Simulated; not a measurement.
Isolated molecules relaxed with PBE0-D4/def2-TZVP; ΔE leaves out vibrations. CCSD(T)/CBS is the MP2 limit (def2-TZVPP, def2-QZVPP) plus CCSD(T) − MP2 in def2-TZVPP, frozen cores. This one scheme is used for every species. Functionals use def2-TZVPP. B3LYP here is the variant with VWN-RPA as its local correlation; programs differ in this. HSE06 is defined as in plane-wave codes. One conformer a species, not always the lowest.

`C[Si](C)(F)S` + H–F → `C[Si](C)(F)F` + H₂S  (ligand exchange at the Si–S bond)

`C[Si](C)(F)S`:

```xyz
12

C     0.566   -1.430    0.539
Si   -0.575   -0.011    0.188
C    -0.096    0.926   -1.338
F    -2.056   -0.590   -0.017
S    -0.785    1.281    1.884
H     1.578   -1.072    0.742
H     0.224   -1.991    1.411
H     0.612   -2.108   -0.317
H     0.888    1.387   -1.217
H    -0.817    1.719   -1.545
H    -0.052    0.258   -2.203
H     0.512    1.630    1.873
```

H–F:

Cartesian coordinates in Å:
```
F -0.018 -0.199 0.414
H 0.018 0.199 -0.414
```

`C[Si](C)(F)F`:

```xyz
11

C     1.210    0.827    0.636
Si   -0.517    0.320    0.230
C    -0.683   -1.152   -0.870
F    -1.299    0.032    1.591
F    -1.266    1.554   -0.451
H     1.765    1.079   -0.271
H     1.741    0.021    1.148
H     1.208    1.703    1.289
H    -0.199   -0.975   -1.833
H    -1.736   -1.376   -1.054
H    -0.223   -2.032   -0.415
```

H₂S:

Z-matrix (Å, degrees):
```
S
H 1 1.341
H 1 1.341 2 92.3
```

CCSD(T)/CBS gives -0.99 eV.

Task: Another level gave -1.05 eV. Which?
A. PBE0/def2-TZVPP
B. HSE06-D4/def2-TZVPP
C. B3LYP/def2-TZVPP
D. B3LYP-D4/def2-TZVPP

Result: D. B3LYP-D4 -1.05, PBE0 -0.97, HSE06-D4 -0.92, B3LYP -1.15 eV.

Largest T1 diagnostic among the species: 0.011.

The D4 term adds +0.10 eV with B3LYP and +0.06 eV with PBE0; it sums over pairs of atoms, weighted by their polarisabilities, and B3LYP, whose exchange is more repulsive, gets the larger term. At CCSD(T), def2-SVP lies −0.08 eV from the extrapolated value and def2-TZVPP −0.04 eV.

CCSD(T)/CBS has its own doubt, a few kJ/mol and more with outer-core shells, so smaller differences from it don't rank the levels.

Wall-clock times of runs on species here (2 to 12 atoms): PBE0-D4/def2-TZVPP single point (4 runs), 0.15 to 3.8 s each on 2 to 4 threads; B3LYP-D4/def2-TZVPP single point (4 runs), 0.25 to 6 s each on 2 to 4 threads; CCSD(T)/def2-QZVPP single point (2 runs), 0.75 to 8 s each on 2 threads; PBE0-D4/def2-TZVP relaxation (4 runs), 0.6 to 29 s each on 2 to 4 threads; PBE0-D4/def2-TZVP vibrational analysis (4 runs), 1.2 s to 3 min each on 2 to 4 threads; CCSD(T)/def2-TZVPP single point (4 runs), 0.25 s to 3.8 min each on 2 to 4 threads. They ran on Arm Neoverse V1 or Arm Neoverse V2 (where recorded). Some hosts were shared, and the program was a development build.
